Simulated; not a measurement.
Numerical settings for the dubnium ion Db2+, [Rn] 5f14 6d2 7s1. Calculated with a radial shooting solver on a logarithmic mesh with Libxc functionals: scalar-relativistic Kohn-Sham, SCAN, spin-polarised, spherical densities, finite nucleus; open shells are filled with parallel spins first (spin-orbit coupling, left out, can overturn this in heavy ions); meta-GGA in the generalised Kohn-Sham scheme; Fermi nuclear charge, rms radius 5.96 fm (estimated from 0.836 A^(1/3) + 0.57 fm). The defaults (mesh step 0.008 in ln r, mesh end at 40 bohr or more with all orbitals vanishing there, Anderson mixing 0.5 over 9 steps, residual threshold near 1e-9 with the energy settled to 1e-9 hartree or 1e-11 of itself, here a cap of 64 iterations) give E = -39453.263 hartree and 6d at -19.871 eV in 12 iterations. Run on one thread of a shared host, so times are rough (Arm Neoverse V1): 0.34 s of CPU time, 0.34 s wall, 12 iterations on 2338 mesh points. Changes against that run (0 stands for a change within the tolerance of the run):

| setting | iterations | converged | E (mhartree) | e(6d) (meV) | CPU (s) |
|---|---|---|---|---|---|
| mesh step in ln r 0.012 | 12 | yes | -0.774 | 0 | 0.24 |
| mesh step in ln r 0.005 | 12 | yes | +0.171 | +0.0236 | 0.53 |
| mesh step in ln r 0.03 | 12 | yes | +26 | -0.213 | 0.11 |
| mesh end (bohr) 5 | 12 | yes | +38.1 | +806 | 0.32 |
| mesh end (bohr) 1 | 12 | level above zero | +4.01e+05 | +9.56e+05 | 0.27 |
| residual threshold 1e-13 | 34 | yes | 0 | +0.0197 | 0.56 |
| residual threshold 1e-05 | 11 | yes | 0 | -0.0629 | 0.32 |
| mixing 2.5 | 15 | yes | 0 | +0.0098 | 0.41 |
| linear mixing, mixing 0.8 | 64 | no | +4.76e+04 | -1.13e+03 | 2.6 |
| linear mixing, mixing 0.2 | 64 | yes | +0.00278 | +0.0268 | 1.4 |
| mixing history 2 | 17 | yes | +0.00336 | +0.0351 | 0.45 |
| iteration cap 2 | 2 | no | +4.04e+03 | -1.67e+04 | 0.08 |

Settled on a wrong energy, with an occupied level pushed above zero by the early mesh end: mesh end (bohr) 1 (+401 hartree). Apart from these: settings that end as converged yet miss the energy by more than 1 mhartree: mesh step in ln r 0.03 (+0.026 hartree); mesh end (bohr) 5 (+0.0381 hartree). A mesh that ends early acts as a hard wall.
